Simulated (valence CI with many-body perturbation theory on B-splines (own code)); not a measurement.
The numbers below are computed, except where a source is named.
## Ladder of approximations for Fm LX

Method: relativistic CI+MBPT: five valence electrons over a frozen Dirac-Fock core [Kr], radial functions for each j: 7 s, 7 p, 8 d, 6 f, 4 g, 1 h, with the one-electron correlation potential Σ1 (screened to all orders), the two-electron term Σ2, the three-electron term Σ3, Breit, model QED; selected single and double excitations, second order for the rest (own B-spline code, finite nucleus).

No measured spectrum was set against this ion. As an estimate, large intervals hold to a few tenths of a per cent, small ones and those within an open d or f shell to about a per cent. The list stops below the first excitations out of the core. Only levels of the ground parity were solved; by the run's estimate the other parity begins above the list, which can be wrong where configurations are misplaced.

Each rung adds one term. CI alone is the Dirac-Coulomb CI over the frozen core; QED comes last and gives the full result, which names the levels. Energies are above (4d3/2^4 4d5/2) J=5/2 on the same rung, in cm⁻¹.

Levels are named by their leading jj configuration (3d3/2^4 stands for four electrons in 3d with j = 3/2), which in mixed levels can hold well under half, so a name can repeat and another be missing. Letters in brackets count levels of one name in rising energy.

| Level | CI alone | + Σ1 | + Σ2 | + Σ3 | + Breit | Full |
| --- | --- | --- | --- | --- | --- | --- |
| (4d3/2^3 4d5/2^2) J=5/2 [a] | 649515 | 651302 | 654480 | 655407 | 644466 | 646089 |
| (4d3/2^3 4d5/2^2) J=7/2 [a] | 708411 | 710205 | 710998 | 710893 | 698395 | 700011 |
| (4d3/2^3 4d5/2^2) J=3/2 [a] | 714101 | 715890 | 718358 | 717951 | 707419 | 709029 |
| (4d3/2^3 4d5/2^2) J=11/2 | 724739 | 726551 | 725480 | 725243 | 709296 | 710906 |
| (4d3/2^3 4d5/2^2) J=9/2 | 747867 | 749681 | 748663 | 748165 | 734141 | 735759 |
| (4d3/2^3 4d5/2^2) J=5/2 [b] | 764487 | 766298 | 766258 | 765543 | 753110 | 754734 |
| (4d3/2^3 4d5/2^2) J=7/2 [b] | 785400 | 787217 | 785834 | 784356 | 771636 | 773256 |
| (4d3/2^3 4d5/2^2) J=1/2 | 786118 | 787946 | 788304 | 787225 | 776167 | 777801 |
| (4d3/2^3 4d5/2^2) J=3/2 [b] | 872355 | 874182 | 875769 | 873493 | 863218 | 864850 |
| (4d3/2^2 4d5/2^3) J=5/2 [a] | 1347540 | 1351110 | 1357100 | 1357610 | 1335820 | 1339040 |
| (4d3/2^2 4d5/2^3) J=7/2 [a] | 1397690 | 1401270 | 1404610 | 1404440 | 1380840 | 1384080 |
| (4d3/2^2 4d5/2^3) J=11/2 | 1408670 | 1412280 | 1413790 | 1413650 | 1386810 | 1390030 |
| (4d3/2^2 4d5/2^3) J=9/2 [a] | 1414190 | 1417780 | 1420020 | 1419620 | 1394160 | 1397400 |
| (4d3/2^2 4d5/2^3) J=1/2 [a] | 1429530 | 1433120 | 1436860 | 1436150 | 1414850 | 1418080 |
| (4d3/2^2 4d5/2^3) J=13/2 | 1442070 | 1445690 | 1445300 | 1444660 | 1415030 | 1418260 |
| (4d3/2^2 4d5/2^3) J=3/2 [a] | 1436510 | 1440080 | 1446920 | 1445800 | 1424260 | 1427490 |
| (4d3/2^2 4d5/2^3) J=5/2 [b] | 1445340 | 1448930 | 1452050 | 1450980 | 1427700 | 1430930 |
| (4d3/2^2 4d5/2^3) J=9/2 [b] | 1475450 | 1479030 | 1482900 | 1481570 | 1456700 | 1459940 |
| (4d3/2^2 4d5/2^3) J=7/2 [b] | 1489220 | 1492830 | 1493830 | 1492060 | 1466800 | 1470030 |
| (4d3/2^2 4d5/2^3) J=3/2 [b] | 1494250 | 1497840 | 1499580 | 1497190 | 1473740 | 1476960 |
| (4d3/2^2 4d5/2^3) J=5/2 [c] | 1489520 | 1493110 | 1497710 | 1496050 | 1474090 | 1477330 |
| (4d3/2^2 4d5/2^3) J=1/2 [b] | 1521260 | 1524840 | 1529130 | 1526640 | 1504920 | 1508140 |
| (4d3/2^2 4d5/2^3) J=7/2 [c] | 1528740 | 1532340 | 1535420 | 1533020 | 1508900 | 1512140 |
| (4d3/2^2 4d5/2^3) J=9/2 [c] | 1572980 | 1576590 | 1577150 | 1574650 | 1549890 | 1553130 |
| (4d3/2^2 4d5/2^3) J=3/2 [c] | 1637270 | 1640870 | 1640850 | 1637380 | 1615910 | 1619150 |
| (4d3/2^2 4d5/2^3) J=5/2 [d] | 1660740 | 1664350 | 1665750 | 1662010 | 1640410 | 1643660 |

Question: How does the ionisation energy move along the ladder, and which term matters most?

Answer: CI alone 3806.8, + Σ1 3809.7, + Σ2 3813.8, + Σ3 3813.7, + Breit 3811.4, + QED 3811.5 eV. The largest step is Σ2, 4.0 eV. NIST lists 3810 ± 7 eV (theoretical).

Timing: the calculation behind this took 3.4 min (wall time) on one thread of Arm Neoverse V1. The host was shared with other jobs.
